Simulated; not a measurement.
Coupled-cluster run, CH$_{5}$AlClFOSi, SMILES `O[Si](F)([AlH2])CCl`.

```yaml
crystal:
  periodic: [false, false, false]
  atoms:
    - {symbol: O, position_ang: [-0.289946, 2.139308, 0.483133]}
    - {symbol: Si, position_ang: [-0.589692, 0.589338, 0.041291]}
    - {symbol: F, position_ang: [-2.167637, 0.339699, 0.259567]}
    - {symbol: Al, position_ang: [0.493118, -0.423175, -1.918076]}
    - {symbol: C, position_ang: [0.239558, -0.640654, 1.270461]}
    - {symbol: Cl, position_ang: [0.934105, -1.890723, 0.147221]}
    - {symbol: H, position_ang: [-0.838445, 2.542505, 1.159569]}
    - {symbol: H, position_ang: [-0.328482, -1.375553, -2.886352]}
    - {symbol: H, position_ang: [1.952206, 0.071917, -2.304237]}
    - {symbol: H, position_ang: [-0.425569, -1.177144, 1.946705]}
    - {symbol: H, position_ang: [1.086083, -0.232317, 1.821217]}
basis:
  gaussian: {orbitals: def2-TZVPP}
correlation: {method: ccsd_t}
output: {orbitals: {seedname: orbitals}}
```

```sh
$ dft run in.yaml --threads 4 --pin off --events-out ev --progress --plain --max-ram 10444MiB
```

Output of the program, abridged:

```
Functional definition: HF
1728 factors; integrals over basis functions are off by at most 1.1e-3 eV
mean field evaluation 1: about -32803.4212 eV, gradient 4.5e1 eV
mean field evaluation 2: about -32803.7641 eV, gradient 4.5e1 eV
mean field evaluation 4: about -32807.9323 eV, gradient 3.8e0 eV
mean field evaluation 8: about -32808.0119 eV, gradient 3.2e-1 eV
mean field -32808.01222449 eV, -1205.6722111806 hartree, gradient 7.7e-6 eV, S^2 0.000000; 0 other end points of the search recorded, 0 dependent functions left out
18 core orbitals not correlated: weight in the atoms' cores, before any rotation towards them, 1.000 or more for the frozen orbitals, at most 0.000 for the correlated occupied ones
reference -32808.01222449 eV, -1205.6722111806 hartree; 18, 18 occupied and 253, 253 virtual orbitals, 1728 factors
second order -28.49162767 eV of doubles, -0.00000000 eV of singles
cycle   1  -29.03276609 eV  change   -5.4e-1 eV  update   1.2e-1
cycle   2  -29.71500670 eV  change   -6.8e-1 eV  update   3.4e-2
cycle   3  -29.86726889 eV  change   -1.5e-1 eV  update   1.8e-2
cycle   4  -29.85129236 eV  change    1.6e-2 eV  update   3.9e-3
cycle   5  -29.84904221 eV  change    2.3e-3 eV  update   1.8e-3
cycle   6  -29.85011448 eV  change   -1.1e-3 eV  update   5.7e-4
cycle   7  -29.84989968 eV  change    2.1e-4 eV  update   2.4e-4
cycle   8  -29.84978823 eV  change    1.1e-4 eV  update   7.7e-5
cycle   9  -29.84982125 eV  change   -3.3e-5 eV  update   3.5e-5
perturbative correction -1.11146892 eV, -0.0408457293 hartree
Total energy: -32838.97351465 eV, -1206.8100176077 hartree
```

It took 3.5 min on 4 threads of a server CPU on a shared host, with 8.6 GiB of host memory at the peak.

MP2 recovers 92.0 % of the CCSD(T) correlation energy and the triples give 3.6 %; T1 = 0.0118.

Hardware used for the timed run behind this: 4 threads of Arm Neoverse V1. The machine was shared with other jobs. The program was a development build.
